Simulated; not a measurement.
Q: Name a neutral molecule of C, F, S, Zn and H with HOMO energy (PBE0/def2-TZVPP) between -6.95 and -6.65 eV and HOMO–LUMO gap (ωB97M-V/def2-TZVPP) between 9.30 and 9.60 eV (PBE0-D4/def2-TZVP geometry).

A: `C[CH](S)[Zn][F]` (-6.69 eV, 9.51 eV); `[F][Zn][CH2]S` (-6.82 eV, 9.56 eV). Other molecules can fit too; these were computed, each in one conformer that needn't be the lowest.

Wall-clock time of a run on species here: PBE0-D4/def2-TZVP vibrational analysis, 78 s. It ran on 4 threads (processor not recorded). Development build of the program.
